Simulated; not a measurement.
System: sum formula ReO$_{2}$Cl, charge 0, multiplicity 3. This is an excited triplet: at this geometry the singlet lies 0.14 eV lower at wB97M-V/def2-TZVPD. SMILES: [Cl][Re](=[O])=[O]
Structure (B3LYP-D3(BJ)/def2-TZVP minimum search):
```xyz
4

Re     0.1219    -0.1618     0.1258
O      1.7175    -0.5229    -0.3562
O     -0.6495    -0.8953     1.4583
Cl    -1.0402     1.3813    -1.0734
```
Charge 0, spin multiplicity 3.

Quantity: vertical singlet-triplet gap (E(singlet) - E(triplet); the singlet is one closed-shell determinant, which may describe it poorly; each state is the SCF solution reached for its spin; for the singlet the Hartree-Fock reference is unstable and T1 is 0.035; for the triplet the Hartree-Fock reference is unstable and T1 is 0.034), in kcal/mol. UHF or UKS for open shells. Spin-orbit coupling is left out. In def2 rows, elements after Kr have scalar-relativistic effective core potentials. 

```json
[
 {"level": "SVWN5/def2-TZVPD", "program": "unnamed code", "vertical singlet-triplet gap (kcal/mol)": "[?]"},
 {"level": "PBE/def2-TZVPD", "program": "unnamed code", "vertical singlet-triplet gap (kcal/mol)": "-4.1"},
 {"level": "B3LYP/def2-TZVPD", "program": "unnamed code", "vertical singlet-triplet gap (kcal/mol)": "-4.2"}
]
```

Task: What belongs in the gaps?

Result: 
- SVWN5/def2-TZVPD, vertical singlet-triplet gap (kcal/mol): -7.7
